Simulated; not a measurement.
System: GaHF$_{2}$, charge 0, singlet. GaHF2 (SMILES [F][GaH][F]).
B3LYP-D3(BJ)/def2-TZVP minimum from the program:
```
Ga
F 1 1.7505
F 1 1.7505 2 111.89
H 1 1.5364 2 124.06 3 -180.00
```

Quantity: atomisation energy (electronic, to ground-state atoms), in kcal/mol. Radicals and triplets start from unrestricted determinants; spin-orbit coupling is neglected. Cores are frozen in correlated methods (noble-gas shells, and filled d and f shells in the p block). No relativity. CBS(X,Y): correlation extrapolated as X^-3, Hartree-Fock from the larger set (Q,5: extrapolated as (X+1)exp(-9√X)). A bracket is a step between two methods taken in the basis named. Double hybrids freeze cores in their MP2 part. For partners of very few electrons the exact lower level stands in for a higher one.

CCSD(T)/CBS(cc-pVQZ,cc-pV5Z) + [CCSDT(Q) - CCSD(T)]/cc-pVTZ gives 305.2 kcal/mol.

### Question
How far off this value is PBE/def2-TZVPD, in which direction, and how far these levels: r2SCAN/def2-TZVPD, B3LYP/def2-TZVPD, PBE0/def2-TZVPD, wB97M-V/def2-TZVPD, B2PLYP/def2-TZVPD, CCSD(T)/CBS(cc-pVQZ,cc-pV5Z)?

### Answer
PBE gives 299.1 kcal/mol, 6.1 kcal/mol below it. Differences of the others: r2SCAN/def2-TZVPD -6.7; B3LYP/def2-TZVPD -16.2; PBE0/def2-TZVPD -16.4; wB97M-V/def2-TZVPD -10.6; B2PLYP/def2-TZVPD -10.2; CCSD(T)/CBS(cc-pVQZ,cc-pV5Z) -0.1 kcal/mol.
